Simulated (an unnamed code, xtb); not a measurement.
Final energies of C2H9NSi (drawn as CN(C)[SiH3]), multiplicity 1 in kcal/mol relative to the start "every atom displaced at random, sigma 0.10 A", each level at its own relaxed geometry (xtb for GFN2-xTB, else the unnamed code in def2-TZVP; the unnamed code runs restricted). A few starts can't show that the lowest structure is among them.

The structure taken as zero, at PBE0/def2-TZVP:

```xyz
13

C     -0.3574     1.3876     0.3415
N     -0.0588     0.0782    -0.1849
C     -1.2134    -0.7794    -0.2963
Si     1.5250    -0.5793    -0.0812
H     -1.1091     1.8883    -0.2816
H     -0.7501     1.3547     1.3694
H      0.5389     2.0120     0.3449
H     -1.9785    -0.3112    -0.9282
H     -0.9399    -1.7310    -0.7578
H     -1.6781    -0.9975     0.6775
H      1.9055    -1.1316     1.2576
H      1.6237    -1.6944    -1.0600
H      2.4924     0.5038    -0.4008
```
Charge 0, spin multiplicity 1.

```json
[
 {"start": "every atom displaced at random, sigma 0.10 A", "ends at PBE0 as": "same bonds (Cs)", "GFN2-xTB": "0.0", "PBE": "0.0", "PBE0": "0.0"},
 {"start": "positions of N2 and C3 exchanged", "ends at PBE0 as": "lost C–N, N–Si, C–H, C–H …; formed C–C, N–H, N–H, N–H … (bonds: 1 C–C, 3 C–H, 1 C–N, 1 C–Si, 3 H–N, 3 H–Si) (C1)", "GFN2-xTB": "87.4", "PBE": "57.2", "PBE0": "59.9"}
]
```
